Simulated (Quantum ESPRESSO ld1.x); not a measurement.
The numbers below are computed, except where a source is named.
Species: Fm LXXVIII. Configuration: [Ar] 3d5.

Code: ld1.x of Quantum ESPRESSO 7.5. Model: Dirac Kohn-Sham, PBEsol, spin-unpolarised, spherical densities, point nucleus; open shells are shared between the two j in proportion to 2j + 1.

Energy parts (hartree):
| part | energy |
|---|---|
| total | -28112.71 |
| kinetic | 38081.37 |
| electron-nucleus | -68998.50 |
| Hartree | 3116.80 |
| exchange-correlation | -312.37 |

Orbitals (lengths in bohr, moments of r in powers of bohr):
orbital,occ.,eigenvalue (hartree),<r^2>,<r^4>
1s1/2,2,-5470.73,0.0002039,1.229e-07
2s1/2,2,-1237.54,0.002935,0.00001558
2p1/2,2,-1205.26,0.001982,8.663e-06
2p3/2,4,-987.940,0.003110,0.00001893
3s1/2,2,-467.875,0.01790,0.0004815
3p1/2,2,-454.820,0.01580,0.0003943
3p3/2,4,-398.784,0.02081,0.0006639
3d3/2,2,-381.440,0.01510,0.0003864
3d5/2,3,-370.195,0.01637,0.0004456

The highest occupied level is 3d5/2 at -10073.5 eV. For comparison, the ionisation energy in NIST's Atomic Spectra Database is 10160 eV (theoretical). In exact Kohn-Sham theory the highest level is minus the ionisation energy, but local and semilocal functionals leave it too shallow, through self-interaction and a potential that decays too fast; potentials with the right tail come closer. Summed over all electrons, <r^2> = 0.2526 bohr^2, which gives a Langevin (diamagnetic) susceptibility term of -0.2 x 10^-6 cm^3/mol.

Beside tabulated values, note that spin-unpolarised runs miss the spin-polarisation part of the exchange energy of open shells.

The run behind this needed 0.59 s on one thread (processor not recorded).
